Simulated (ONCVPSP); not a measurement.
Cutoff test, tungsten, ONCV

```
Element                 : W (Z = 74)
Generator               : ONCVPSP 4.0.1
Type                    : optimised norm-conserving Vanderbilt (ONCV)
Functional              : PBE
Relativity              : scalar-relativistic
Frozen core             : [Kr] 4d10 4f14
Valence charge          : 14
Reference configuration : 5s2 5p6 5d4 (charge +2)
Partial waves           : 5s: rc 1.80 bohr, ncon 4, nbas 7, qcut 7.2 1/bohr, 1 projector; 5p: rc 1.80 bohr, ncon 4, nbas 7, qcut 6.8 1/bohr, 2 projectors, debl 1.8 Ha; 5d: rc 1.65 bohr, ncon 4, nbas 8, qcut 6.7 1/bohr, 1 projector
Local potential         : polynomial inside 1.05 bohr (lpopt 5, dvloc0 4 Ha)
Core correction         : none
```

In the p channel the program set the typed energies aside and used -2.179, 0.250 Ha.

For each optimised wave give the share of its norm inside rc, the residual kinetic energy above qcut (Ha) and the cutoffs (Ha) for errors of 10, 1, 0.1 and 0.01 mHa per electron.

```tsv
wave	norm inside rc	residual KE	10 mHa	1 mHa	0.1 mHa	0.01 mHa
5s	0.966	1.2e-06	13.1	17.8	21.1	23.5
5p	0.895	8.7e-06	8.5	11.1	18.4	23.4
p projector 2	0.051	2.1e-05	7.2	9.8	19.3	29.9
5d	0.443	2.9e-06	11.0	14.6	17.5	20.1
```

The occupied waves need 18 Ha and 21 Ha for 1 and 0.1 mHa. Note: ghosts flagged at negative energy: s at -47.4 eV; no localised positive-energy state flagged. A true bound ghost makes a file unfit for plane-wave use. 3 of 4 tests not solved or not reliable.

Time and hardware: the ONCVPSP run behind this needed 3.3 s of wall time on one thread (processor not recorded).
